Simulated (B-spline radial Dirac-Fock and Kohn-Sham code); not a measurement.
**The M4-N67N67 Auger spectrum of Pa⁵⁺**

System: protactinium as Pa⁵⁺ in the configuration [Xe] 4f14 5d10 6s2 6p6.

The computed values come from a radial B-spline solver: multi-electron Dirac-Fock with separately optimised hole states, Breit and Lamb-shift corrections added in first order. The two-hole levels come from diagonalising the Coulomb interaction among the jj configurations; intensities are independent-particle Coulomb rates. Kinetic energies are from the vacuum level. Correlation energy is missing from these numbers.

```
kinetic energy (eV)  J  leading jj holes (weight)  leading LS term (weight)
             2753.4  0                N6N6 (0.91)                ¹S0 (0.72)
             2765.3  2                N6N6 (0.91)                ¹D2 (0.48)
             2770.3  4                N6N6 (0.99)                ³H4 (0.65)
             2771.1  1                N6N7 (1.00)                ³P1 (1.00)
             2772.6  6                N6N7 (0.97)                ¹I6 (0.96)
             2774.4  2                N6N7 (0.85)                ³P2 (0.57)
             2775.9  0                N7N7 (0.91)                ³P0 (0.72)
             2779.1  3                N6N7 (1.00)                ³F3 (1.00)
             2779.5  4                N6N7 (0.99)                ³F4 (0.35)
             2781.3  5                N6N7 (1.00)                ³H5 (1.00)
             2784.1  2                N7N7 (0.94)                ¹D2 (0.51)
             2789.2  4                N7N7 (1.00)                ³F4 (0.60)
             2790.7  6                N7N7 (0.97)                ³H6 (0.96)
```

The intensity is shared as follows: 2772.6 eV 50.8 %, 2770.3 eV 20.5 %, 2781.3 eV 11.1 %, 2779.5 eV 7.4 %, 2765.3 eV 4.2 %, 2779.1 eV 2.6 %, 2774.4 eV 1.1 %, 2753.4 eV 0.8 %, 2771.1 eV 0.5 %, 2790.7 eV 0.4 %, 2784.1 eV 0.3 %, 2789.2 eV 0.2 %, 2775.9 eV 0.0 %.

The strongest line, by its leading LS label ¹I6, lies at 2772.6 eV. The mean weight of the leading component is 0.96 in jj and 0.73 in LS coupling, so jj labels describe these levels better.
